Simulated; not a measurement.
Charge is removed step by step from the 1s1/2 level of Ds, starting from [Rn] 5f14 6d9 7s1. All-electron calculation, Dirac Kohn-Sham, PBE, spin-unpolarised, spherical densities, finite nucleus; open shells fill j = l - 1/2 first; Fermi nuclear charge, rms radius 6.05 fm (estimated from 0.836 A^(1/3) + 0.57 fm). Program: a radial shooting solver on a logarithmic mesh with Libxc functionals.

| removed (e) | E - E(0) (eV) | eigenvalue (eV) | E minus straight line (eV) |
|---|---|---|---|
| 0 | 0.000 | -182191 | 0.000 |
| 0.1 | 18229.9 | -182407 | -96.883 |
| 0.2 | 36481 | -182623 | -172.145 |
| 0.3 | 54755 | -182839 | -225.815 |
| 0.4 | 73049 | -183055 | -257.921 |
| 0.5 | 91366 | -183270 | -268.500 |
| 0.6 | 109703 | -183484 | -257.590 |
| 0.7 | 128062 | -183699 | -225.233 |
| 0.8 | 146443 | -183912 | -171.478 |
| 0.9 | 164845 | -184126 | -96.380 |
| 1 | 183268 | -184338 | 0.000 |

Removing the whole electron costs 183268 eV by Delta-SCF, against 182191 eV from minus the eigenvalue at the starting occupation. Slater's transition state (half an electron removed) gives 183270 eV. Integrating minus the eigenvalue over the occupation (Janak's theorem) gives 183268 eV. The mean slope of the eigenvalue, de/dn, is 2150 eV per electron.

Timing: 11 timed runs behind this needed 0.2 to 0.23 s of wall time each (median 0.21 s), on one thread (processor not recorded).
